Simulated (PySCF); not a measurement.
Vertical excitations of a molecule C₃H₆BFO from TDA-LC-ωPBE/def2-SVPD in PySCF, as energy in eV (oscillator strength): 5.39 (0.001), 6.90 (0.343), 6.95 (0.190), 7.37 (0.002), 7.66 (0.001), 8.40 (0.020), 8.44 (0.007), 8.55 (0.088), 8.92 (0.003), 9.07 (0.013). Lowest triplet (TDA): 3.64 eV. Geometry optimised at ωB97X-D3(BJ)/def2-SVP. One conformer was computed; it need not be the lowest.

Q: Which molecule gave these data?
A. OB1CC(F)C1
B. C=C(C)B(O)F
C. CB1OC[C@H]1F
D. C=CB(F)CO

A: D, C=CB(F)CO
